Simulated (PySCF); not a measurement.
# Trend along the sixth-period p block: MCs molecules

PBE0 with double-zeta basis sets in PySCF, for the lowest determinant that a PBE0 search found; no spin–orbit coupling. De refers to high-spin ground-configuration atoms. A positive dipole means M(−)Cs(+).

| M | basis | state (unpaired electrons) | Re (Å) | ωe (cm⁻¹) | De (eV) | μ (D) |
| --- | --- | --- | --- | --- | --- | --- |
| Pb | def2-SVP | quartet (σ ↑, π ↑↑) | 3.627 | 74.8 | 1.30 | 10.37 |
| Bi | def2-SVP | triplet (π ↑↑) | 3.736 | 78.1 | 1.04 | 9.50 |
| At | def2-SVP | singlet (closed shell) | 3.471 | 101 | 3.26 | 11.85 |

The shortest bond is that of CsAt (3.471 Å), the longest that of CsBi (3.736 Å). CsAt is bound most strongly (3.26 eV) and CsBi least (1.04 eV).

The state changes along the series, so neighbouring rows are not always alike in their bonding.

These are scalar-relativistic numbers at best; spin–orbit coupling would shift them, the dissociation energy most. States were picked by a PBE0 search and need not be the measured ground states.
